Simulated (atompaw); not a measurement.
# Building the PAW (atompaw) potential for In (LDA (PW92), scalar-relativistic).

atompaw 4.2.0.5 was run on this input:

```
In 49
LDA-PW scalarrelativistic loggrid 1500 logderivrange -4 5 226
5 5 4 0 0 0
5 0 1
5 1 0
0 0 0
c
c
c
c
v
c
c
c
v
c
c
2
2.15 2.00 1.95 1.15
y
-0.25
n
y
3.2
n
y
0.4
y
2.85
n
custom polynom2 7 10 vanderbiltortho besselshape
3 0.5 vpsmatchnc
2.15
2.15
2.15
2.15
2.15
2.15
PWSCFOUT
UPFDX 0.0125d0 UPFXMIN -7.d0 UPFZMESH 49.d0
END
```

Command:

```bash
atompaw < In.input > In.log
```

Resulting log (summary file):

```
[... start of the log left out ...]
   Valence                  :     -308.82674214984030

 PAW parameters:
       lmax =            2
         rc =    2.1569160755190584
        irc =         1084
   rc_shape =    2.0121174738718630
    rc_vloc =    1.9603599335649051
    rc_core =    1.1540008135231217
   Vloc: VPS match (norm-conservation) with l= 3;e=   5.0000E-01
   Projector type: improved polynomial pseudization + Vanderbilt ortho.
   Bessel compensation charge shape zeroed at   2.0121E+00

 Number of basis functions     6
 No.   n  nodes  l      Energy         Cp coeff         Occ
  1    5    4    0   -0.1772965E+01  0.4096778E+02  0.1000000E+01
  2  999    5    0   -0.2500000E+00  0.3546164E+01  0.0000000E+00
  3    5    3    1   -0.1214325E+01  0.2056108E+02  0.0000000E+00
  4  999    4    1    0.3200000E+01  0.1921885E-02  0.0000000E+00
  5  999    2    2    0.4000000E+00  0.1128697E+02  0.0000000E+00
  6  999    3    2    0.2850000E+01  0.1925596E+01  0.0000000E+00

 Eigenvalues of overlap operator (in the basis of projectors):
    1       -9.73008449E-03
    2        2.81511992E-04
    3        9.82835158E-01
    4        3.55835102E+02
    5        6.75612023E+02
    6        2.79994354E+03

The overlap operator has at least one negative eigenvalue!
It might be not positive definite...
Program is stopping.
This probably means that your projectors are too similar
or that your PAW basis is incomplete.
Advice: try to change your input parameters (f.i. : reference energies).
```

The run stopped because the overlap operator built from these waves and projectors is not positive definite.

The run took about 1.6 s on one core of a shared server CPU.
